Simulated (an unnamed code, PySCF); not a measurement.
C5H6N, SMILES c1cc[nH+]cc1, charge +1. Atoms are numbered in the order given.

```xyz
12

C      0.0000     0.0000     1.4158
C      0.0000     1.2095     0.7177
C      0.0000     1.1844    -0.6649
N      0.0000     0.0000    -1.3024
C      0.0000    -1.1844    -0.6649
C      0.0000    -1.2095     0.7177
H      0.0000     0.0000     2.5087
H      0.0000     2.1685     1.2381
H      0.0000     2.0816    -1.2865
H      0.0000     0.0000    -2.3227
H      0.0000    -2.0816    -1.2865
H      0.0000    -2.1685     1.2381
```
Charge +1, spin multiplicity 1.

Geometry: PBE0-D3(BJ)/def2-SVP. The isomer is the one that the SMILES or the coordinates give; other isomers of the formula were not compared.

Two levels are set side by side: PBE-D3(BJ)/def2-SVP (unnamed code) and PBE0-D3(BJ)/def2-SVP (unnamed code). Each level has its own optimised geometry; the coordinates shown are those of the second. Frequencies come from the Hessian of PySCF at each geometry. Differences are taken from unrounded values.

```tsv
quantity	PBE0-D3(BJ)	PBE-D3(BJ)	PBE-D3(BJ) minus PBE0-D3(BJ)
mean bond length (Å)	1.227	1.237	0.009
bond C1–C2 (Å)	1.397	1.406	0.009
bond C1–C6 (Å)	1.397	1.406	0.009
bond C2–C3 (Å)	1.383	1.393	0.010
bond C3–N4 (Å)	1.345	1.357	0.012
bond N4–C5 (Å)	1.345	1.357	0.012
bond C5–C6 (Å)	1.383	1.393	0.010
bond C1–H7 (Å)	1.093	1.101	0.008
bond C2–H8 (Å)	1.091	1.099	0.008
bond C3–H9 (Å)	1.092	1.099	0.008
bond N4–H10 (Å)	1.020	1.029	0.009
bond C5–H11 (Å)	1.092	1.099	0.008
bond C6–H12 (Å)	1.091	1.099	0.008
highest harmonic wavenumber (cm⁻¹)	3582	3466	-116
mean harmonic wavenumber (cm⁻¹)	1515	1466	-49
zero-point energy (kcal/mol)	64.99	62.89	-2.10
```

GGA bonds tend to be longer and softer than those of functionals with exact exchange. Differences between two approximate levels are no errors against the true value.
